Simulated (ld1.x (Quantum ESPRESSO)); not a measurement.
**Logarithmic derivatives: rubidium (Rb), ultrasoft**

Rb (Z = 37), ultrasoft, made with ld1.x (Quantum ESPRESSO) 7.5 (PBE, non-relativistic). Core [Ar] 3d10, reference 4s2 4p6 5s0.75 5p0.25. Waves: 4s (bound): rcut 1.95, rcutus 2.15 bohr; 5s (bound): rcut 1.95, rcutus 2.15 bohr; 4p (bound): rcut 2.50, rcutus 2.85 bohr; 5p (bound): rcut 2.50, rcutus 2.85 bohr; 4d channel at 0.05 Ry: rcut 1.90, rcutus 2.10 bohr. Local part: all-electron potential smoothed inside 1.80 bohr (lloc = -2). Core correction: none. Augmentation charge: PSQ, inside the norm-conserving radii.

The phase is arctan(r·u′/u) with u = r·R(r), unwrapped; energies in Ry, scanned from -4 to 5 Ry. A pole is an energy at which the radial function vanishes at the test radius. The pseudo phase is shifted by a multiple of π to meet the all-electron one at the reference energy, and phase errors are pseudo minus all-electron; the curves can meet again beyond the range given. Levels narrower than the energy grid can be missing from the lists of poles.

| channel | radius (bohr) | reference energy (Ry) | poles, all-electron | poles, pseudo | unbroken range about the reference energy with phases within 0.05 rad | phase error 1 Ry above the reference energy (rad) |
| --- | --- | --- | --- | --- | --- | --- |
| s | 3.10 | -0.17 | -2.22, 2.63 | -2.22, 2.18 | below 2.2 | -0.025 |
| p | 3.10 | -0.07 | -1.03, 3.54 | -2.49, -1.03, 3.51 | -2.3 to 0.9 | -0.052 |
| d | 3.10 | 0.05 | 0.89 | 0.89 | below 2.4 | +0.001 |

The ghost test of this file was not conclusive. Its overlap operator is not positive definite in a basis up to 400 Ry (lowest eigenvalue p -0.48), so the file is unfit for use: the generalised eigenproblem breaks down once the basis is large enough, and its test numbers describe a broken file.

Phases in the d channel:

```tsv
E (Ry)	all-electron	pseudo
-4.00	1.409	1.409
-3.76	1.404	1.404
-3.52	1.398	1.398
-3.28	1.392	1.392
-3.04	1.385	1.385
-2.80	1.377	1.377
-2.56	1.368	1.368
-2.32	1.357	1.357
-2.08	1.345	1.345
-1.84	1.329	1.329
-1.60	1.311	1.311
-1.36	1.287	1.287
-1.12	1.255	1.255
-0.88	1.210	1.210
-0.64	1.139	1.139
-0.40	1.009	1.009
-0.16	0.702	0.702
0.08	-0.194	-0.194
0.32	-1.087	-1.087
0.56	-1.397	-1.397
0.80	-1.536	-1.535
1.04	-1.621	-1.620
1.28	-1.687	-1.685
1.52	-1.750	-1.747
1.76	-1.822	-1.815
2.00	-1.917	-1.905
2.24	-2.071	-2.043
2.48	-2.373	-2.300
2.72	-3.032	-2.852
2.96	-3.809	-3.643
3.20	-4.199	-4.111
3.44	-4.380	-4.328
3.68	-4.481	-4.444
3.92	-4.546	-4.517
4.16	-4.591	-4.567
4.40	-4.626	-4.604
4.64	-4.653	-4.633
4.88	-4.676	-4.657
```

Run time: the calculation behind this needed 1.1 s (wall time) on one thread (processor not recorded).
